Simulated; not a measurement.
`N/C=C/CBr` and `N/C=C\[SiH2]I` differ in one atom or group (the configuration at the double bond changes too).

PBE0-D4/def2-TZVP geometries, multiplicity 1. Each molecule was computed in one conformer, which needn't be the lowest.

Elements past krypton have def2 core potentials. Scalar relativity is left out up to krypton.

```csv
property,`N/C=C/CBr`
HOMO–LUMO gap (PBE/def2-TZVPP) / eV,3.90
LUMO energy (ωB97M-V/def2-TZVPP) / eV,1.73
size of the dipole moment (ωB97M-V/def2-TZVPP) / D,3.55
size of the dipole moment (B3LYP/def2-TZVPP) / D,3.70
HOMO energy (PBE/def2-TZVPP) / eV,-5.12
HOMO–LUMO gap (B3LYP/def2-TZVPP) / eV,5.47
```

(1) What does the change do to each property? (Estimate.)

Answers

(1) Computed: 
```csv
property,`N/C=C\[SiH2]I`,shift
HOMO–LUMO gap (PBE/def2-TZVPP) / eV,3.85,-0.05
LUMO energy (ωB97M-V/def2-TZVPP) / eV,1.10,-0.63
size of the dipole moment (ωB97M-V/def2-TZVPP) / D,2.85,-0.70
size of the dipole moment (B3LYP/def2-TZVPP) / D,2.82,-0.88
HOMO energy (PBE/def2-TZVPP) / eV,-5.41,-0.29
HOMO–LUMO gap (B3LYP/def2-TZVPP) / eV,5.36,-0.11
```

With PBE0 the HOMO falls by 0.30 eV and the LUMO falls by 0.44 eV, so the gap narrows by about 0.14 eV. PBE moves the HOMO by -0.29 eV and ωB97M-V by -0.34 eV. Dipoles are sizes alone; their direction can turn.

B3LYP here is the variant with VWN-RPA as its local correlation; programs differ in this.

Spin–orbit coupling is left out; it splits and shifts lone-pair levels of the heavy atoms by tenths of an eV.

Positive LUMOs are unbound, so they and the gaps depend on the basis.

Wall times of runs on species here (11 atoms): PBE0-D4/def2-TZVPP single point (2 runs), 2.6 to 4.7 s each; B97M-V/def2-TZVPP single point, 6 s; wB97M-V/def2-TZVPP single point (2 runs), 7.5 to 17 s each; PBE0-D4/def2-TZVP relaxation (2 runs), 29 to 45 s each; PBE0-D4/def2-TZVP vibrational analysis, 2.2 min. They ran on 4 threads of Arm Neoverse V1 or Intel Xeon Platinum 8488C. The hosts were shared with other jobs. The program was a development build.
